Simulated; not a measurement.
Worked example: SnH2(CH3)2 + Si(NH2)2(SiH3)2 → SnH2(CH3)(SiH3) + Si(CH3)(NH2)2(SiH3)

Species: SnH2(CH3)2, singlet; Si(NH2)2(SiH3)2, singlet; SnH2(CH3)(SiH3), singlet; Si(CH3)(NH2)2(SiH3), singlet. The partners trade CH3 for SiH3: Sn–CH3 and Si–SiH3 bonds give way to Sn–SiH3 and Si–CH3.

Shapes, held fixed at every level: PBE0-D4/def2-TZVP. Flexible molecules stand in one conformer, not always the lowest. Programs: an electronic-structure code. Electronic energies: no zero-point or thermal term.

At CCSD(T)/def2-TZVPP; 1 Eh = 2625.50 kJ/mol:

| species | energy (Eh) |
| --- | --- |
| SnH2(CH3)2 | -294.520822 |
| Si(NH2)2(SiH3)2 | -982.569082 |
| SnH2(CH3)(SiH3) | -545.535044 |
| Si(CH3)(NH2)2(SiH3) | -731.574144 |

Q: Work out ΔE of the reaction at this level.

A: 
1. Products less reactants: (-545.535044) + (-731.574144) − [(-294.520822) + (-982.569082)] = -0.019284 Eh = -50.6 kJ/mol.

Other levels give -58.5 (HF/def2-TZVPP) to -52.0 kJ/mol (PBE0-D4/def2-TZVPP). No measured value is set beside it here. For atoms past krypton def2 sets carry core potentials with scalar relativity. Correlated rows may include outer-core shells of Sn, which these sets cover unevenly.

Run times: 26 timed runs behind this (inputs of 11 to 15 atoms) took 1.1 s to 2.1 min of wall time each (median 3.8 s), on 2 to 4 threads of AMD EPYC 7R13 or Intel Xeon 6975P-C (where recorded), plus one NVIDIA H100 GPU for 12 of the runs. Some hosts and some GPUs were shared, so the times are rough. The program was a development build.
